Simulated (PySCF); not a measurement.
C4H10Mg (SMILES C[CH2][Mg][CH2]C), singlet, at a GFN2-xTB geometry (such geometries of metal compounds can be far from the true shape), atoms displaced at random by about 0.03 Å a coordinate.

The PySCF input:
```python
from pyscf import gto, scf, dft

mol = gto.Mole()
mol.atom = '''
    Mg    0.793663   -0.439060   -0.340137
    C    -0.563444   -0.565893    1.336973
    C    -0.071937   -1.481487    2.440538
    H    -1.537104   -0.835272    0.996293
    H    -0.612263    0.415754    1.787867
    H     0.873340   -1.234059    2.832764
    H    -0.042205   -2.536448    2.106945
    H    -0.774436   -1.566738    3.298726
    C     0.334756    0.839444   -2.007027
    C    -0.676877    1.769350   -1.472956
    H    -0.074797    0.250261   -2.870117
    H     1.181218    1.362142   -2.404585
    H    -0.241802    2.348588   -0.646628
    H    -1.556271    1.295930   -1.022980
    H    -1.071323    2.485360   -2.238541
'''
mol.basis = '6-31g'
mol.charge = 0
mol.spin = 0
mol.verbose = 4
mol.build()

mf = dft.RKS(mol)
mf.xc = 'pbe'
mf.kernel()
g = mf.nuc_grad_method()
grad = g.kernel()
```

Question: Predict the Mulliken (on the basis functions themselves) charges in atom order from PBE/6-31G, gradient in PySCF.

Answer: Mg1 0.65, C2 -0.61, C3 -0.46, H4 0.15, H5 0.15, H6 0.15, H7 0.14, H8 0.13, C9 -0.61, C10 -0.46, H11 0.14, H12 0.15, H13 0.16, H14 0.17, H15 0.14

Question: Give the total energy at the level PBE/6-31G, gradient.

Answer: -358.0535 Eh

Question: Give the nuclear repulsion energy at the level PBE/6-31G, gradient.

Answer: 189.7741 Eh

Question: Predict the HOMO-LUMO gap from PBE/6-31G, gradient.

Answer: 2.10 eV

Question: What HOMO energy does PBE/6-31G, gradient give?

Answer: -4.21 eV

Question: What is the computed dipole moment (PBE/6-31G, gradient)?

Answer: 2.19 D
